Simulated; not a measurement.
Reactions of C2H7FGaNS, SMILES `C[N](C)[Ga]([F])[SH]`.

Program: an electronic-structure code. Geometries: PBE0-D4/def2-TZVP. ΔE: electronic, gas phase. CBS: MP2 limit from def2 TZ/QZ plus the TZ coupled-cluster correction, frozen cores. This one scheme is used for every species. DFT in def2-TZVPP. For Ga, Ge outer-core shells are correlated without core-valence functions, which leaves a few kJ/mol of doubt a bond. Scalar relativity is left out up to krypton. One conformer a species, not always the lowest.

| reaction | B2PLYP (kJ/mol) | HF/CBS(def2) (kJ/mol) | PBE0-D4 (kJ/mol) | ωB97M-V (kJ/mol) |
| --- | --- | --- | --- | --- |
| `C[N](C)[Ga]([F])[SH]` + `OCSC[SiH3]` → `C[N](C)[Ga]([OH])[SH]` + `FCSC[SiH3]` | 41 | 43 | 41 | 40 |
| `C[N](C)[Ga]([F])[SH]` + `CO[SiH]([SiH3])Cl` → `C[O][Ga]([F])[SH]` + `CN(C)[SiH]([SiH3])Cl` | 28 | 32 | 24 | 26 |
| `C[N](C)[Ga]([F])[SH]` + `[OH][Ge][OH]` → `C[N](C)[Ga]([OH])[F]` + `[OH][Ge][SH]` | 23 | 22 | 22 | 27 |
| `C[N](C)[Ga]([F])[SH]` + H₂ → `[F][GaH][SH]` + `CNC` | 13 | -11 | 11 | 11 |
| `C[N](C)[Ga]([F])[SH]` + CH₄ → `[CH3][Ga]([F])[SH]` + `CNC` | 45 | 40 | 41 | 41 |

Task: Give the CCSD(T)/CBS values in the same order. (Estimate.)

Result: Computed: 39, 29, 24, 24, 46 kJ/mol.

Largest T1 diagnostic: 0.015, for `[OH][Ge][SH]`.

Wall-clock times of runs on species here: PBE0-D4/def2-TZVP vibrational analysis (11 runs), 0.15 s to 9.1 min each. They ran on 2 to 8 threads of various AMD EPYC, Arm Neoverse and Intel Xeon processors (where recorded), plus one NVIDIA H100 GPU for one of the runs. Some shared hosts and GPUs; development build.
